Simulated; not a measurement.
Values are calculated unless marked as measured or tabulated.
Am+, 94 electrons, occupied as [Rn] 5f7 7s1 (the NIST ground configuration).

Code: a radial shooting solver on a logarithmic mesh with Libxc functionals. Model: Dirac Kohn-Sham, BLYP, spin-unpolarised, spherical densities, finite nucleus; open shells are shared between the two j in proportion to 2j + 1; Fermi nuclear charge, rms radius 5.9048 fm.

Energy parts (hartree):
part                       energy
total                 -30497.1555
kinetic                37962.4482
electron-nucleus      -79257.4513
Hartree                11307.2038
exchange-correlation    -509.3562

Orbitals (lengths in bohr, moments of r in powers of bohr; <r^-3> diverges for s and p1/2; r(90%) holds 90 % of the orbital's charge):
| orbital | occ. | eigenvalue (hartree) | <r^4> | r(90%) | <r^-3> | <1/r> |
|---|---|---|---|---|---|---|
| 1s1/2 | 2 | -4597.095 | 1.652e-07 | 0.0242 | - | 129.8 |
| 2s1/2 | 2 | -869.3727 | 0.00002204 | 0.0853 | - | 33.07 |
| 2p1/2 | 2 | -840.3553 | 0.00001244 | 0.0737 | - | 33.08 |
| 2p3/2 | 4 | -675.1607 | 0.00002483 | 0.0878 | 39740 | 23.66 |
| 3s1/2 | 2 | -221.8469 | 0.0007823 | 0.207 | - | 11.99 |
| 3p1/2 | 2 | -208.3775 | 0.0006579 | 0.199 | - | 11.91 |
| 3p3/2 | 4 | -169.9957 | 0.001087 | 0.226 | 9996 | 9.417 |
| 3d3/2 | 4 | -148.4874 | 0.0006822 | 0.201 | 1785 | 9.321 |
| 3d5/2 | 6 | -140.8403 | 0.0007862 | 0.209 | 1347 | 8.835 |
| 4s1/2 | 2 | -57.69272 | 0.01562 | 0.435 | - | 5.146 |
| 4p1/2 | 2 | -51.51344 | 0.01574 | 0.437 | - | 5.040 |
| 4p3/2 | 4 | -41.34443 | 0.02474 | 0.489 | 2685 | 4.183 |
| 4d3/2 | 4 | -31.46823 | 0.02546 | 0.495 | 453.0 | 4.007 |
| 4d5/2 | 6 | -29.61755 | 0.02878 | 0.510 | 332.3 | 3.835 |
| 4f5/2 | 6 | -16.61616 | 0.02901 | 0.512 | 83.72 | 3.581 |
| 4f7/2 | 8 | -16.12060 | 0.03077 | 0.519 | 78.01 | 3.517 |
| 5s1/2 | 2 | -13.11231 | 0.2705 | 0.885 | - | 2.308 |
| 5p1/2 | 2 | -10.64464 | 0.3196 | 0.924 | - | 2.197 |
| 5p3/2 | 4 | -8.14114 | 0.5086 | 1.04 | 657.7 | 1.875 |
| 5d3/2 | 4 | -4.51129 | 0.8353 | 1.18 | 93.01 | 1.653 |
| 5d5/2 | 6 | -4.13864 | 0.9603 | 1.22 | 67.10 | 1.586 |
| 5f5/2 | 3 | -0.33722 | 12.49 | 2.18 | 7.664 | 1.028 |
| 5f7/2 | 4 | -0.29463 | 15.88 | 2.30 | 6.839 | 0.9921 |
| 6s1/2 | 2 | -2.07915 | 6.752 | 1.98 | - | 0.9627 |
| 6p1/2 | 2 | -1.36415 | 11.24 | 2.25 | - | 0.8492 |
| 6p3/2 | 4 | -0.97452 | 21.46 | 2.65 | 95.76 | 0.7084 |
| 7s1/2 | 1 | -0.33356 | 359.3 | 5.38 | - | 0.3364 |

The highest occupied level is 5f7/2 at -8.017 eV. Summed over all electrons, <r^2> = 73.25 bohr^2, which gives a Langevin (diamagnetic) susceptibility term of -58 x 10^-6 cm^3/mol.

The calculation behind this took 0.22 s of wall time on one thread (processor not recorded).
